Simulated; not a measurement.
Problem. Charge is removed step by step from the 6p down level of neutral meitnerium, starting from [Hg] 5f14 6p(up 3, down 3) 6d7 7s2. Calculated with a radial shooting solver on a logarithmic mesh with Libxc functionals: scalar-relativistic Kohn-Sham, LDA (Slater exchange, Perdew-Wang correlation), spin-polarised, spherical densities, finite nucleus; open shells are filled with parallel spins first (spin-orbit coupling, left out, can overturn this in heavy ions); Fermi nuclear charge, rms radius 6.02 fm (estimated from 0.836 A^(1/3) + 0.57 fm). At the starting occupation the eigenvalue is -50.225 eV. Estimate the energy to remove one whole electron from this level, the eigenvalue at the end, and how far E(n) bends from a straight line.

Solution. Delta-SCF 55.731 eV; final eigenvalue -61.730 eV; the deviation from the straight line is -1.439 eV at 0.5 electron removed, the largest on the grid computed. Slater's transition state (half an electron removed) gives 55.760 eV. Integrating minus the eigenvalue over the occupation (Janak's theorem) gives 55.832 eV. In this scalar-relativistic scheme the density is built from large components alone, so the theorem holds only approximately. The mean slope of the eigenvalue, de/dn, is 11.5 eV per electron.

Timing: 11 timed runs behind this took 0.35 to 0.37 s of wall time each (median 0.35 s), on one thread of Arm Neoverse V2. The hosts were shared, so the times are rough.
